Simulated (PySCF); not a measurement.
Structure with atom numbers: `[O:1]=[CH:2][C:3]#[C:4][CH:5]1[CH2:6][CH2:7][CH2:8]1`. Each H is labelled by its parent atom. Ha(C6), Ha(C7), Ha(C8) are cis to C4 on the ring; Hb(C6), Hb(C7), Hb(C8) are trans to C4 on the ring.

Theory: geometry: GFN2-xTB, shielding tensors at PBE0/pcSseg-1 (GIAO), in PySCF 2.14 (no solvent, rapidly exchanging positions averaged, relativity neglected, a single conformation).

Shifts are taken against calculated references (same method and geometry level): 13C, 1H vs TMS; 17O against H2O.

```
        atoms  nucleus  count  Hirshfeld charge  δ (ppm)
        C6/C8      13C      2             -0.06     28.9
        H(C2)       1H      1              0.05     9.56
           C4      13C      1              0.00        ?
           O1      17O      1             -0.22    738.4
           C3      13C      1             -0.07     88.5
           C5      13C      1             -0.01     23.5
Hb(C6)/Hb(C8)       1H      2              0.04     2.41
       Hb(C7)       1H      1              0.04     2.11
       Ha(C7)       1H      1              0.04     2.05
           C2      13C      1              0.12        ?
Ha(C6)/Ha(C8)       1H      2              0.05        ?
        H(C5)       1H      1              0.06     3.22
           C7      13C      1             -0.07        ?
```

Estimate the values marked ?.

Answers


- C2: 181.2 ppm, aldehyde carbonyl carbon; the double bond to the heteroatom, with no lone-pair donor beside it, deshields it most
- C4: 110.2 ppm, alkyne carbon
- C7: 18.1 ppm, sp3 CH2 in a ring; a saturated carbon with 2 carbon neighbours and no heteroatom attached
- Ha(C6)/Ha(C8): 2.36 ppm, hydrogen on an sp3 CH2 in a ring

Shifts are as computed. Against solution values, carbons near 30 ppm lie about +3 ppm off and those near 130 ppm about +5 ppm. Of 1211 compounds with measured shifts, 218 miss one by over three times the rms of a fit or turn the order of signals round; such compounds aren't used in these exercises. Unscaled 17O shifts of doubly bonded oxygen tend to come out too high, by tens of ppm or more. Experimental scales use liquid or dissolved standards, which lie at an offset from isolated H2O (liquid H2O: subtract about 36 ppm).

A run of the PBE0/pcSseg-1 NMR shielding calculation behind this (16 atoms in its input) took 30 s of wall time on one thread of Arm Neoverse V1, with a peak memory of 0.79 GiB. The host was shared with other jobs.
